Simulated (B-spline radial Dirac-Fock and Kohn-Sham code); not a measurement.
**Characteristic X-ray lines: Pa⁴⁷⁺**

System: Pa⁴⁷⁺ in the configuration 1s2 2s2 2p6 3s2 3p6 3d10 4s2 4p6 4d8.

Input of the calculation (task.json; shells as n, l, electrons):

```json
{"items": [{
  "Z": 91,
  "q": 47,
  "cfg": [[1, 0, 2], [2, 0, 2], [2, 1, 6], [3, 0, 2], [3, 1, 6], [3, 2, 10], [4, 0, 2], [4, 1, 6], [4, 2, 8]],
  "A": 231,
  "rrms": 5.6995,
  "do": ["binding"]
}]}
```

Launch: `python xray_run.py task.json out`

The computed values come from a radial atomic solver: Dirac-Fock (average of configuration) total-energy differences with a finite nucleus, the Breit interaction including its frequency dependence, and self-energy and vacuum-polarisation corrections. A line energy is the difference of two single-hole energies; the list is a selection of electric-dipole transitions between resolved j subshells. Electron correlation is not included.

```csv
line,energy (eV),wavelength (Å)
K-N3,111934.3,0.11077
K-N2,111668.6,0.11103
K-M3,108477.7,0.11429
K-M2,107629.2,0.11520
K-L3,95863.6,0.12933
K-L2,92280.8,0.13436
L1-N3,20454.2,0.60615
L1-N2,20188.5,0.61413
L2-N1,19224.5,0.64493
L1-M3,16997.6,0.72942
L1-M2,16149.1,0.76775
L3-N1,15641.7,0.79265
L2-M1,14992.6,0.82697
L3-M1,11409.8,1.0867
```
